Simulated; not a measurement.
Isolated molecules relaxed with PBE0-D4/def2-TZVP; ΔE leaves out vibrations. CBS: MP2 limit from def2 TZ/QZ plus the TZ coupled-cluster correction, frozen cores. DFT in def2-TZVPP. For Ge outer-core shells are correlated without core-valence functions, which leaves a few kJ/mol of doubt a bond. Scalar relativity is left out up to krypton. Each species was taken in one conformer, which may not be the lowest.

`B[CH](C)[GeH3]` → `CC[BH][GeH3]`  (isomerisation)

`B[CH](C)[GeH3]`:

Cartesian coordinates in Å:
```
B 1.491 0.018 -0.436
C 0.010 -0.292 -0.578
C -0.606 -1.495 0.119
Ge -0.482 1.426 0.377
H 2.019 0.808 -1.169
H 2.124 -0.444 0.473
H -0.413 -0.110 -1.569
H -0.203 -1.616 1.128
H -0.371 -2.409 -0.433
H -1.694 -1.431 0.198
H -0.847 2.504 -0.652
H 0.655 1.958 1.272
H -1.683 1.083 1.270
```

`CC[BH][GeH3]`:

Cartesian coordinates in Å:
```
C 0.016 -1.298 1.020
C -0.910 -0.097 0.895
B -0.708 0.912 -0.265
Ge 0.936 0.878 -1.522
H 1.063 -0.989 1.065
H -0.193 -1.884 1.918
H -0.087 -1.965 0.161
H -0.824 0.551 1.789
H -1.966 -0.399 0.926
H -1.532 1.772 -0.410
H 0.988 -0.449 -2.309
H 2.251 0.946 -0.716
H 0.969 2.022 -2.551
```

```
       level  ΔE (kJ/mol)
   r2SCAN-D4          6.7
     PBE0-D4          5.4
         PBE          3.9
HF/CBS(def2)         -1.6
```

**Question.** What does CCSD(T)/CBS give? (Estimate.)

**Answer.** The program gave: +10.1 kJ/mol. The listed levels differ from it by -3.4, -4.7, -6.2, -11.7 kJ/mol.

Largest T1 diagnostic among the species: 0.011.

The D4 term adds +3.0 kJ/mol with B3LYP and +1.4 kJ/mol with PBE0; it sums over pairs of atoms, weighted by their polarisabilities, and B3LYP, whose exchange is more repulsive, gets the larger term. In def2-TZVPP, CCSD(T) changes the Hartree–Fock value by +13.1 kJ/mol (the triples alone add +3.2 kJ/mol) and MP2 changes it by +20.8 kJ/mol.

B3LYP here is the variant with VWN-RPA as its local correlation; programs differ in this.

CCSD(T)/CBS has its own doubt, a few kJ/mol and more with outer-core shells, so smaller differences from it don't rank the levels.

Wall times of runs on species here (13 atoms): PBE0-D4/def2-TZVPP single point (2 runs), 3.5 to 3.6 s each; r2SCAN-D4/def2-TZVPP single point (2 runs), 6 to 6.5 s each; PBE0-D4/def2-TZVP relaxation (2 runs), 28 to 43 s each; CCSD(T)/def2-TZVPP single point (2 runs), 4.3 min each. They ran on 4 threads of Arm Neoverse V1. The hosts were shared, so the times are rough. The program was a development build.
